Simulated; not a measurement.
`BC(C)CO` + `C[SiH]1CO1` → `B[SiH]1CO1` + `CC(C)CO`  (formal exchange of groups at a B–C bond)

Isolated molecules relaxed with PBE0-D4/def2-TZVP; ΔE leaves out vibrations. CBS: MP2 limit from def2 TZ/QZ plus the TZ coupled-cluster correction, frozen cores. Functionals use def2-TZVPP. B3LYP here is the variant with VWN-RPA as its local correlation; programs differ in this. Each species was taken in one conformer, which may not be the lowest. Close contacts that the SMILES don't draw, and that count in the energies: O···B 1.76 Å in `BC(C)CO`.

`BC(C)CO`:

Cartesian coordinates in Å:
```
B 0.779 -0.983 -0.559
C -0.068 -0.125 0.526
C 0.605 1.031 1.239
C -1.019 0.259 -0.587
O -0.612 -0.733 -1.603
H 1.667 -0.404 -1.129
H 0.902 -2.176 -0.445
H -0.580 -0.764 1.254
H -0.101 1.651 1.802
H 1.126 1.675 0.524
H 1.352 0.665 1.948
H -0.788 1.228 -1.031
H -2.095 0.189 -0.412
H -1.170 -1.514 -1.528
```

`C[SiH]1CO1`:

```xyz
10

C     1.280   -0.912    0.084
Si   -0.449   -0.287    0.303
C    -1.000    1.349   -0.222
O    -1.292    0.163   -1.056
H     1.822   -0.898    1.033
H     1.819   -0.297   -0.638
H     1.270   -1.944   -0.279
H    -1.222   -1.042    1.318
H    -1.899    1.817    0.172
H    -0.330    2.052   -0.716
```

`B[SiH]1CO1`:

```xyz
9

B     1.468    0.647    0.810
Si    0.362   -0.316   -0.513
C    -1.459   -0.219   -0.292
O    -0.770   -1.437    0.033
H     1.224    0.532    1.973
H     2.325    1.407    0.472
H     0.864   -0.605   -1.877
H    -1.912    0.280    0.562
H    -2.102   -0.289   -1.168
```

`CC(C)CO`:

Cartesian coordinates in Å:
```
C -1.027 0.725 -0.664
C 0.189 -0.141 -0.373
C 1.447 0.704 -0.244
C -0.005 -0.970 0.890
O -1.087 -1.872 0.826
H -1.927 0.126 -0.826
H -0.877 1.324 -1.565
H -1.219 1.417 0.164
H 0.319 -0.846 -1.203
H 2.327 0.084 -0.054
H 1.356 1.416 0.583
H 1.631 1.278 -1.154
H 0.883 -1.584 1.065
H -0.107 -0.294 1.754
H -1.903 -1.367 0.802
```

| level | ΔE (kcal/mol) | difference from CCSD(T)/CBS |
| --- | --- | --- |
| PBE-D4 | 14.3 | -0.4 |
| r2SCAN-D4 | 14.8 | 0.1 |
| PBE0-D4 | 15.2 | 0.5 |
| B3LYP-D4 | 13.4 | -1.3 |
| ωB97X-V | 15.7 | 1.0 |
| ωB97M-V | 17.6 | 2.9 |
| B2PLYP | 14.6 | -0.1 |
| PBE | 14.2 | -0.5 |
| r2SCAN | 14.9 | 0.2 |
| PBE0 | 15.1 | 0.4 |
| B3LYP | 13.2 | -1.5 |
| HF/def2-TZVPP | 10.2 | -4.5 |
| MP2/def2-TZVPP | 17.4 | 2.7 |
| SCS-MP2/def2-TZVPP | 15.9 | 1.2 |
| CCSD/def2-TZVPP | 14.5 | -0.2 |
| CCSD(T)/def2-TZVPP | 15.0 | 0.3 |
| HF/def2-QZVPP | 10.1 | -4.6 |
| MP2/def2-QZVPP | 17.2 | 2.5 |
| SCS-MP2/def2-QZVPP | 15.7 | 1.0 |
| HF/CBS(def2) | 10.1 | -4.6 |
| MP2/CBS(def2) | 17.1 | 2.4 |
| CCSD/CBS(def2) | 14.2 | -0.5 |
| CCSD(T)/CBS | 14.7 | 0 |

Largest T1 diagnostic among the species: 0.018.

In def2-TZVPP, CCSD(T) changes the Hartree–Fock value by +4.8 kcal/mol (the triples alone add +0.5 kcal/mol) and MP2 changes it by +7.2 kcal/mol. From PBE to PBE0 (25 % exact exchange), in def2-TZVPP and without D4, ΔE moves by +0.9 kcal/mol.

CCSD(T)/CBS has its own doubt, a few kJ/mol and more with outer-core shells, so smaller differences from it don't rank the levels.

Wall-clock times of runs on species here (9 to 15 atoms): PBE-D4/def2-TZVPP single point (4 runs), 2.5 to 3.1 s each; B3LYP-D4/def2-TZVPP single point (4 runs), 3.9 to 5.5 s each; wB97X-V/def2-TZVPP single point (4 runs), 6.5 to 9 s each; wB97M-V/def2-TZVPP single point (4 runs), 8.5 to 13 s each; MP2/def2-QZVPP single point (4 runs), 17 to 34 s each; CCSD(T)/def2-TZVPP single point (4 runs), 56 s to 6.7 min each. They ran on 2 to 4 threads of Arm Neoverse V2 or Intel Xeon Platinum 8488C. The hosts were shared, so the times are rough. The program was a development build.
